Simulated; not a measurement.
A set of 12 reactions (ligand exchange), with CCSD(T)/CBS values in kJ/mol:

| reaction | ΔE |
| --- | --- |
| `C[SiH](C)O[SiH3]` + `BN` → `BN[SiH](C)C` + `O[SiH3]` | 70.3 |
| `[NH2][Al]([OH])[Br]` + HCl → `[OH][Al]([Cl])[Br]` + NH₃ | -70.4 |
| `N[Si]([SiH3])(Cl)O[SiH3]` + `C=C[Si](O)(O)O` → `C=C[Si](O)(O)O[SiH3]` + `N[SiH](Cl)O[SiH3]` | -109.9 |
| `C=N[SiH2][GeH3]` + `C[CH](O)[GaH2]` → `C[CH]([GaH2])O[SiH2][GeH3]` + `C=N` | -53.7 |
| `C=CB(C)[SiH3]` + H–F → `CB(F)[SiH3]` + `C=C` | -117.2 |
| `CC[SiH3]` + `[OH][GaH][F]` → `[F][GaH][O][SiH3]` + `CC` | -113.7 |
| `[SiH3][O][InH][Br]` + `OB(O)O[SiH3]` → `OB(O[SiH3])O[SiH3]` + `[OH][InH][Br]` | 32.4 |
| `CN([SiH2]F)[SiH2]Cl` + `C[NH][GeH2][Cl]` → `C[N]([SiH2]Cl)[GeH2][Cl]` + `CN[SiH2]F` | -3.5 |
| `CO[SiH](I)OC` + HCl → `CO[SiH](Cl)I` + CH₃OH | 19.8 |
| `BOCCO` + `CC(N)F` → `BNC(C)F` + `OCCO` | 1.2 |
| `[BH2][GeH]([CH3])[F]` + NH₃ → `[BH2][GeH]([CH3])[NH2]` + H–F | 63.2 |
| `C[O][Hf]([OH])([Cl])[Cl]` + H₂Se → `[OH][Hf]([Cl])([Cl])[SeH]` + CH₃OH | 46.8 |

Computed with an electronic-structure code on PBE0-D4/def2-TZVP structures; ΔE is electronic, products minus reactants. CCSD(T)/CBS is the MP2 limit (def2-TZVPP, def2-QZVPP) plus CCSD(T) − MP2 in def2-TZVPP, frozen cores. This one scheme is used for every species. Functionals use def2-TZVPP. B3LYP here is the variant with VWN-RPA as its local correlation; programs differ in this. Elements past krypton have def2 core potentials. For Br, Ga, Ge, Hf, I, In, Se outer-core shells are correlated without core-valence functions, which leaves a few kJ/mol of doubt a bond. Scalar relativity is left out up to krypton. Each species was taken in one conformer, which may not be the lowest. Close contacts that the SMILES don't draw, and that count in the energies: Ga···O 2.32 Å in `C[CH](O)[GaH2]`; O···Ga 2.40 Å in `C[CH]([GaH2])O[SiH2][GeH3]`.

Problem. Give the mean, mean absolute and largest difference (level minus CCSD(T)/CBS, kJ/mol) for: PBE-D4, PBE0-D4, B3LYP-D4, ωB97M-V, PBE, r2SCAN, PBE0, B3LYP, HF/def2-TZVPP, SCS-MP2/def2-TZVPP, CCSD(T)/def2-TZVPP, SCS-MP2/def2-QZVPP, HF/CBS(def2), MP2/CBS(def2). (Estimate.)

Solution. The program gave:
```json
{"level": "PBE-D4", "mean": "3.5", "mean absolute": "7.1", "largest": "29.0"}
{"level": "PBE0-D4", "mean": "1.6", "mean absolute": "4.7", "largest": "18.6"}
{"level": "B3LYP-D4", "mean": "1.2", "mean absolute": "4.1", "largest": "10.7"}
{"level": "ωB97M-V", "mean": "0.5", "mean absolute": "2.9", "largest": "-10.3"}
{"level": "PBE", "mean": "3.7", "mean absolute": "8.4", "largest": "27.1"}
{"level": "r2SCAN", "mean": "1.9", "mean absolute": "4.8", "largest": "13.1"}
{"level": "PBE0", "mean": "1.8", "mean absolute": "5.8", "largest": "16.8"}
{"level": "B3LYP", "mean": "1.5", "mean absolute": "6.4", "largest": "-19.9"}
{"level": "HF/def2-TZVPP", "mean": "-2.7", "mean absolute": "13.3", "largest": "-31.2"}
{"level": "SCS-MP2/def2-TZVPP", "mean": "-0.5", "mean absolute": "3.9", "largest": "-12.3"}
{"level": "CCSD(T)/def2-TZVPP", "mean": "0.6", "mean absolute": "1.8", "largest": "4.9"}
{"level": "SCS-MP2/def2-QZVPP", "mean": "-0.8", "mean absolute": "3.2", "largest": "-13.1"}
{"level": "HF/CBS(def2)", "mean": "-2.6", "mean absolute": "14.2", "largest": "-34.7"}
{"level": "MP2/CBS(def2)", "mean": "-1.2", "mean absolute": "2.7", "largest": "6.9"}
```

The largest T1 diagnostic in the set is 0.015, for `[OH][GaH][F]` (customary mark 0.02).

CCSD(T)/CBS is a level of theory with its own doubt, and the functionals carry their triple-zeta basis error, so these figures describe this set and don't rank the functionals.

Wall-clock times of runs on species here (2 to 17 atoms): PBE-D4/def2-TZVPP single point (44 runs), 0.2 to 8.5 s each on 2 to 4 threads, plus one NVIDIA H100 GPU for 10 of the runs; B3LYP-D4/def2-TZVPP single point (44 runs), 0.25 to 11 s each on 2 to 4 threads, plus one NVIDIA H100 GPU for 10 of the runs; wB97M-V/def2-TZVPP single point (44 runs), 0.55 to 24 s each on 2 to 4 threads, plus one NVIDIA H100 GPU for 10 of the runs; CCSD(T)/def2-TZVPP single point (44 runs), 0.25 s to 12 min each on 2 to 4 threads, plus one NVIDIA H100 GPU for 15 of the runs; MP2/def2-QZVPP single point (34 runs), 3 to 56 s each on 2 to 4 threads, plus one NVIDIA H100 GPU for 12 of the runs; PBE0-D4/def2-TZVP vibrational analysis (29 runs), 1.2 s to 4.9 min each on 2 to 4 threads, plus one NVIDIA H100 GPU for 3 of the runs. They ran on various AMD EPYC, Arm Neoverse and Intel Xeon processors (where recorded). Some hosts and some GPUs were shared, so the times are rough. The program was a development build.
